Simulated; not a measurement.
A set of 12 reactions (group exchange), with CCSD(T)/CBS values in kJ/mol:

```csv
reaction,ΔE
`CO[Si](F)(Cl)[SeH]` + CH₄ → `C[Si](F)(Cl)[SeH]` + CH₃OH,104.4
`B[SiH2]C(O)F` + `O[BH][AlH2]` → `B[SiH2][B](O)[AlH2]` + `OCF`,-9.3
`C#[C][Ga]([CH3])[C]#C` + GeH₄ → `C#[C][GeH3]` + `C#[C][GaH][CH3]`,29.3
`[SiH3][Al]1[O][SiH2]1` + `[Cl][GeH3]` → `[SiH3][GeH2][Cl]` + `[O]1[AlH][SiH2]1`,-3.7
`[AlH2][NH][SiH2][GeH3]` + `FC#CF` → `F[SiH2][NH][AlH2]` + `FC#[C][GeH3]`,-331.4
`O[SiH](O)[SiH2][SiH3]` + `BCC#C` → `BC([SiH3])C#C` + `O[SiH](O)[SiH3]`,-6.2
`CC(=N)C[SeH]` + `[F][Ge]([F])([F])[Cl]` → `[F][Ge]([F])([Cl])[SeH]` + `CC(=N)CF`,34.7
`C=NBCCl` + `C[SiH3]` → `C[SiH2]BCCl` + `C=N`,127.1
`OC(O)(F)CF` + SiH₄ → `OC(F)([SiH3])CF` + H₂O,5.5
`[OH][In]([F])[F]` + CH₄ → `[CH3][In]([OH])[F]` + H–F,46.7
`C=C[Te][SiH2]C` + `OBO` → `C[SiH2][Te]B(O)O` + `C=C`,-69.0
`[F][Al]1[CH2][SiH2]1` + CH₄ → `[CH3][Al]1[CH2][SiH2]1` + H–F,178.0
```

Program: an electronic-structure code. Geometries: PBE0-D4/def2-TZVP. ΔE: electronic, gas phase. CBS: MP2 limit from def2 TZ/QZ plus the TZ coupled-cluster correction, frozen cores. This one scheme is used for every species. Functionals use def2-TZVPP. B3LYP here is the variant with VWN-RPA as its local correlation; programs differ in this. Elements past krypton have def2 core potentials. For Ga, Ge, In, Se, Te outer-core shells are correlated without core-valence functions, which leaves a few kJ/mol of doubt a bond. Scalar relativity is left out up to krypton. One conformer a species, not always the lowest. Close contacts that the SMILES don't draw, and that count in the energies: Cl···B 2.17 Å in `C[SiH2]BCCl`.

Give the mean, mean absolute and largest difference (level minus CCSD(T)/CBS, kJ/mol) for: PBE-D4, PBE0-D4, B3LYP-D4, ωB97X-V, B2PLYP, B3LYP, HF/def2-TZVPP, MP2/def2-TZVPP, SCS-MP2/def2-TZVPP, CCSD(T)/def2-TZVPP, MP2/def2-QZVPP, SCS-MP2/def2-QZVPP, HF/CBS(def2), CCSD/CBS(def2). (Best estimate.)

Computed: 
```csv
level,mean,mean absolute,largest
PBE-D4,0.5,11.9,46.5
PBE0-D4,0.5,9.3,33.9
B3LYP-D4,4.5,7.1,21.5
ωB97X-V,4.2,6.2,15.9
B2PLYP,4.4,5.2,15.1
B3LYP,6.1,9.0,23.6
HF/def2-TZVPP,10.4,15.6,39.2
MP2/def2-TZVPP,-0.3,5.2,-16.4
SCS-MP2/def2-TZVPP,2.7,6.7,-14.9
CCSD(T)/def2-TZVPP,1.5,2.0,9.3
MP2/def2-QZVPP,-0.9,4.9,-17.1
SCS-MP2/def2-QZVPP,2.2,6.5,-16.1
HF/CBS(def2),11.0,15.7,39.2
CCSD/CBS(def2),1.2,2.2,8.4
```

The largest T1 diagnostic in the set is 0.020, for `B[SiH2][B](O)[AlH2]` (customary mark 0.02).

CCSD(T)/CBS is a level of theory with its own doubt, and the functionals carry their triple-zeta basis error, so these figures describe this set and don't rank the functionals.

Wall times of runs on species here (2 to 13 atoms): PBE-D4/def2-TZVPP single point (45 runs), 0.2 to 5.5 s each on 2 to 4 threads, plus one NVIDIA H100 GPU for 3 of the runs; wB97X-V/def2-TZVPP single point (45 runs), 0.4 to 19 s each on 2 to 4 threads, plus one NVIDIA H100 GPU for 3 of the runs; PBE0-D4/def2-TZVP relaxation (45 runs), 0.76 s to 2 min each on 2 to 4 threads, plus one NVIDIA H100 GPU for 4 of the runs; PBE0-D4/def2-TZVP vibrational analysis (36 runs), 0.8 s to 5.4 min each on 2 to 4 threads, plus one NVIDIA H100 GPU for 2 of the runs. They ran on various AMD EPYC, Arm Neoverse and Intel Xeon processors (where recorded). Some hosts and some GPUs were shared, and the program was a development build.
